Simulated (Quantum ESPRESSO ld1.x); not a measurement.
ld1.x (Quantum ESPRESSO 7.5) input

```
 &input
    zed=90.0,
    iswitch=1,
    rel=2,
    dft='REVPBE',
    config='[Rn] 5f0.25 6d1.75 7s2',
    rel_dist='average',
    lsmall=.true.,
    prefix='ld1',
    max_out_wfc=37,
    file_charge='ld1.rho',
 /
```

Command: `OMP_NUM_THREADS=1 ld1.x < ld1.in > ld1.out`

It prints (banner and zero overlaps left out):

```
     Program LD1 v.7.5 starts

 classical turning point too close to mesh           7           0          -1
 state nlj           5           3   2.5000000000000000       not converged   [2 such lines]
     --------------------------- All-electron run ----------------------------

     dirac relativistic calculation

     atomic number is 90.00
     dft =REVPBE   lsd =0 sic =0 latt =0  beta=0.20 tr2=1.0E-14
     Exchange-correlation= REVPBE
                           (   1   4   4   4   0   0   0)
     mesh =2139 r(mesh) =  99.90206 a.u. xmin = -8.00 dx = 0.00800
     1 Ry =  13.60569312 eV, c = 137.03599908

     n l j   nl                  e(Ry)          e(Ha)          e(eV)
     Spin orbit split results
     1 0 0.5 1S 1( 2.00)     -8071.4921     -4035.7461   -109818.2451
     2 0 0.5 2S 1( 2.00)     -1494.9477      -747.4739    -20339.8000
     2 1 0.5 2P 1( 2.00)     -1440.0607      -720.0303    -19593.0238
     2 1 1.5 2P 1( 4.00)     -1187.6117      -593.8059    -16158.2805
     3 0 0.5 3S 1( 2.00)      -374.5117      -187.2558     -5095.4910
     3 1 0.5 3P 1( 2.00)      -349.6791      -174.8396     -4757.6270
     3 1 1.5 3P 1( 4.00)      -291.8539      -145.9269     -3970.8746
     4 0 0.5 4S 1( 2.00)       -94.0776       -47.0388     -1279.9916
     4 1 0.5 4P 1( 2.00)       -82.9845       -41.4923     -1129.0622
     4 1 1.5 4P 1( 4.00)       -68.0834       -34.0417      -926.3225
     3 2 1.5 3D 1( 4.00)      -252.3973      -126.1987     -3434.0402
     3 2 2.5 3D 1( 6.00)      -240.5391      -120.2696     -3272.7017
     5 0 0.5 5S 1( 2.00)       -20.6342       -10.3171      -280.7430
     5 1 0.5 5P 1( 2.00)       -16.4201        -8.2101      -223.4073
     5 1 1.5 5P 1( 4.00)       -13.0118        -6.5059      -177.0350
     4 2 1.5 4D 1( 4.00)       -50.3748       -25.1874      -685.3838
     4 2 2.5 4D 1( 6.00)       -47.6204       -23.8102      -647.9080
     6 0 0.5 6S 1( 2.00)        -3.3021        -1.6511       -44.9275
     5 2 1.5 5D 1( 4.00)        -6.8648        -3.4324       -93.4002
     5 2 2.5 5D 1( 6.00)        -6.3640        -3.1820       -86.5863
     4 3 2.5 4F 1( 6.00)       -24.3957       -12.1979      -331.9204
     4 3 3.5 4F 1( 8.00)       -23.6936       -11.8468      -322.3673
     6 1 0.5 6P 1( 2.00)        -2.0973        -1.0486       -28.5349
     6 1 1.5 6P 1( 4.00)        -1.5303        -0.7651       -20.8205
     5 3 2.5 5F 1( 0.11)        -0.2446        -0.1223        -3.3286
     5 3 3.5 5F 1( 0.14)        -0.1983        -0.0992        -2.6982
     6 2 1.5 6D 1( 0.70)        -0.2323        -0.1162        -3.1606
     6 2 2.5 6D 1( 1.05)        -0.1959        -0.0979        -2.6648
     7 0 0.5 7S 1( 2.00)        -0.3156        -0.1578        -4.2935
     Averaged results
     1 0     1S 1( 2.00)     -8071.4921     -4035.7461   -109818.2451
     2 0     2S 1( 2.00)     -1494.9477      -747.4739    -20339.8000
     2 1     2P 1( 6.00)     -1271.7614      -635.8807    -17303.1949
     3 0     3S 1( 2.00)      -374.5117      -187.2558     -5095.4910
     3 1     3P 1( 6.00)      -311.1290      -155.5645     -4233.1254
     4 0     4S 1( 2.00)       -94.0776       -47.0388     -1279.9916
     4 1     4P 1( 6.00)       -73.0505       -36.5252      -993.9024
     3 2     3D 1(10.00)      -245.2824      -122.6412     -3337.2371
     5 0     5S 1( 2.00)       -20.6342       -10.3171      -280.7430
     5 1     5P 1( 6.00)       -14.1479        -7.0740      -192.4925
     4 2     4D 1(10.00)       -48.7221       -24.3611      -662.8983
     6 0     6S 1( 2.00)        -3.3021        -1.6511       -44.9275
     5 2     5D 1(10.00)        -6.5643        -3.2822       -89.3119
     4 3     4F 1(14.00)       -23.9945       -11.9972      -326.4615
     6 1     6P 1( 6.00)        -1.7193        -0.8596       -23.3920
     5 3     5F 1( 0.25)        -0.2182        -0.1091        -2.9684
     6 2     6D 1( 1.75)        -0.2104        -0.1052        -2.8631
     7 0     7S 1( 2.00)        -0.3156        -0.1578        -4.2935

     final scf error:  6.2E-15 reached in  33 iterations

     Etot =  -53074.049791 Ry,  -26537.024896 Ha, -722109.234258 eV

     Ekin =   64381.299727 Ry,   32190.649863 Ha,  875952.206944 eV
     Encl = -136400.946690 Ry,  -68200.473345 Ha,-1855829.422346 eV
     Eh   =   19865.793030 Ry,    9932.896515 Ha,  270287.883613 eV
     Exc  =    -920.195859 Ry,    -460.097929 Ha,  -12519.902469 eV
```

Run on one thread of a shared host, so times are rough (Intel(R) Xeon(R) Processor @ 2.60GHz): 0.9 s of CPU time, 0.96 s wall, 33 iterations on 2139 mesh points.
